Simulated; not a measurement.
Isolated molecules relaxed with PBE0-D4/def2-TZVP; ΔE leaves out vibrations. CBS: MP2 limit from def2 TZ/QZ plus the TZ coupled-cluster correction, frozen cores. DFT in def2-TZVPP. HSE06 is defined as in plane-wave codes. For Se outer-core shells are correlated without core-valence functions, which leaves a few kJ/mol of doubt a bond. Scalar relativity is left out up to krypton. One conformer a species, not always the lowest.

`[SiH3][N]([SiH3])[AlH][Cl]` + `C#C[SeH]` → `C#C[Se][SiH3]` + `[SiH3][NH][AlH][Cl]`  (ligand exchange at the Si–N bond)

Is it downhill or uphill in electronic energy at CCSD(T)/CBS, and by how much? (Best estimate.)

Computed: Downhill: ΔE = -2.1 kcal/mol.

What do these levels give: PBE0-D4, HSE06-D4, BHLYP-D4, PBE, revPBE, BLYP, PBE0, BHLYP, RPA@PBE/def2-TZVPP, MP2/def2-TZVPP, CCSD/def2-TZVPP, HF/CBS(def2)? (An estimate is asked.)

The calculation gave: PBE0-D4 -3.3, HSE06-D4 -3.4, BHLYP-D4 -1.3, PBE -4.8, revPBE -5.8, BLYP -4.4, PBE0 -4.2, BHLYP -2.7, RPA@PBE/def2-TZVPP -0.4, MP2/def2-TZVPP -2.0, CCSD/def2-TZVPP -1.3, HF/CBS(def2) -2.0 kcal/mol.

Largest T1 diagnostic among the species: 0.011.

At CCSD(T), def2-SVP lies +1.9 kcal/mol from the extrapolated value and def2-TZVPP +0.9 kcal/mol. Leaving LDA and LC-ωPBE aside and taking each functional with its dispersion term where it has one, the values, not all of them listed here, spread over 2.5 kcal/mol, from PBE-D4 to BHLYP-D4. LDA lies +2.3 kcal/mol from PBE without D4. From BLYP to BHLYP (50 % exact exchange), in def2-TZVPP and without D4, ΔE moves by +1.7 kcal/mol.

Wall times of runs on species here (5 to 12 atoms): PBE-D4/def2-TZVPP single point (4 runs), 1.5 to 9.5 s each on 2 threads, plus one NVIDIA H100 GPU for one of the runs; PBE0-D4/def2-TZVP vibrational analysis (4 runs), 39 s to 3.2 min each on 2 threads, plus one NVIDIA H100 GPU for one of the runs. They ran on various AMD EPYC and Arm Neoverse processors. The hosts and some GPUs were shared, so the times are rough. The program was a development build.
